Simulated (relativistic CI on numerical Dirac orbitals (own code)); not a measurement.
## Crystal-field levels of Sg3+, 6d3

Calculated by Dirac-Coulomb-Breit CI, KLI orbitals optimised for each configuration, model QED (radiative potential, 1s self-energy scaled to tabulated hydrogen-like ionisation energies), valence Slater integrals scaled by 0.65, one configuration in a parametric crystal field (own radial code).

Field parameters in Wybourne normalisation: Oh B⁴₀ = 21Dq, B⁴₄ = √(5/14) B⁴₀. The field is a parameter set, without covalency.

S is read from ⟨S²⟩ = S(S + 1).

Levels (cm⁻¹, degeneracy): 0 (4), 7359 (4), 10444 (4), 10554 (2), 11448 (2), 13250 (4), 13325 (4), 14735 (2), 14945 (2), 16088 (2), 16780 (4), 20797 (4).

Which field gives this pattern?
A. Oh, 10Dq = 20400 cm⁻¹
B. Oh, 10Dq = 32900 cm⁻¹
C. Oh, 10Dq = 39200 cm⁻¹
D. Oh, 10Dq = 7850 cm⁻¹

D. Oh, 10Dq = 7850 cm⁻¹, ground level with S = 1.28.
